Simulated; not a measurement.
`O[SiH2]C[SiH2]F` + `CO[SiH](O)O` → `CO[SiH](O)O[SiH2]O` + `C[SiH2]F`  (ligand exchange at the Si–C bond)

Isolated molecules relaxed with PBE0-D4/def2-TZVP; ΔE leaves out vibrations. CCSD(T)/CBS is the MP2 limit (def2-TZVPP, def2-QZVPP) plus CCSD(T) − MP2 in def2-TZVPP, frozen cores. DFT in def2-TZVPP. One conformer a species, not always the lowest.

`O[SiH2]C[SiH2]F`:

```xyz
12

O     0.856   -2.508    0.567
Si   -0.072   -1.151    0.694
C     0.381    0.137   -0.583
Si   -0.322    1.830   -0.307
F    -1.913    1.723   -0.133
H     0.668   -3.115   -0.150
H    -1.513   -1.488    0.548
H     0.198   -0.621    2.052
H     1.474    0.242   -0.582
H     0.091   -0.213   -1.580
H     0.223    2.433    0.935
H    -0.070    2.730   -1.460
```

`CO[SiH](O)O`:

```xyz
11

C    -1.601   -0.545    0.456
O    -0.479   -0.523   -0.397
Si    0.953    0.161   -0.002
O     0.894    1.779    0.190
O     1.962   -0.189   -1.238
H    -1.337   -0.891    1.462
H    -2.053    0.449    0.538
H    -2.338   -1.231    0.038
H     1.405   -0.355    1.305
H     0.841    2.317   -0.602
H     1.754   -0.972   -1.750
```

`CO[SiH](O)O[SiH2]O`:

```xyz
15

C     1.212   -1.713   -1.016
O     0.367   -0.651   -0.616
Si   -0.354   -0.569    0.853
O     0.828   -0.782    1.959
O    -1.046    0.892    0.930
Si   -1.050    2.260    0.014
O    -0.855    1.880   -1.564
H     2.058   -1.820   -0.332
H     1.589   -1.490   -2.015
H     0.664   -2.660   -1.056
H    -1.394   -1.607    1.018
H     0.583   -0.920    2.874
H     0.042    3.134    0.511
H    -2.362    2.926    0.158
H    -0.282    1.120   -1.718
```

`C[SiH2]F`:

```xyz
8

C    -0.107   -0.879   -0.430
Si    0.126    0.784    0.353
F    -0.929    0.961    1.549
H    -1.116   -0.984   -0.836
H     0.605   -1.011   -1.250
H     0.058   -1.680    0.294
H     1.483    0.927    0.938
H    -0.119    1.882   -0.617
```

```
         level  ΔE (kJ/mol)
     r2SCAN-D4       -126.5
        B2PLYP       -129.7
           PBE       -112.0
        r2SCAN       -125.7
 HF/def2-TZVPP       -142.1
 HF/def2-QZVPP       -143.9
  HF/CBS(def2)       -144.2
CCSD/CBS(def2)       -128.6
```

Question: What does CCSD(T)/CBS give? (Best estimate.)

Answer: The calculation gave: -126.8 kJ/mol. The listed levels differ from it by 0.3, -2.9, 14.8, 1.1, -15.3, -17.1, -17.4, -1.8 kJ/mol.

Largest T1 diagnostic among the species: 0.012.

From PBE to PBE0 (25 % exact exchange), in def2-TZVPP and without D4, ΔE moves by −4.9 kJ/mol. In def2-TZVPP, CCSD(T) changes the Hartree–Fock value by +15.0 kJ/mol (the triples alone add +1.8 kJ/mol) and MP2 changes it by +15.0 kJ/mol.

CCSD(T)/CBS has its own doubt, a few kJ/mol and more with outer-core shells, so smaller differences from it don't rank the levels.

Wall-clock times of runs on species here (8 to 15 atoms): PBE0-D4/def2-TZVPP single point (4 runs), 2.1 to 4.1 s each on 2 to 4 threads, plus one NVIDIA H100 GPU for one of the runs; r2SCAN-D4/def2-TZVPP single point (4 runs), 2.7 to 5.5 s each on 2 to 4 threads, plus one NVIDIA H100 GPU for one of the runs; MP2/def2-QZVPP single point (4 runs), 6.5 to 25 s each on 2 to 4 threads, plus one NVIDIA H100 GPU for one of the runs; PBE0-D4/def2-TZVP relaxation (4 runs), 10 to 56 s each on 2 to 4 threads, plus one NVIDIA H100 GPU for one of the runs; CCSD(T)/def2-TZVPP single point (4 runs), 1.9 s to 3.4 min each on 2 to 4 threads, plus one NVIDIA H100 GPU for 2 of the runs; PBE0-D4/def2-TZVP vibrational analysis (2 runs), 59 s to 2.6 min each on 2 to 4 threads. They ran on AMD EPYC 7R13 or Arm Neoverse V1 (where recorded). Some hosts and some GPUs were shared, and the program was a development build.
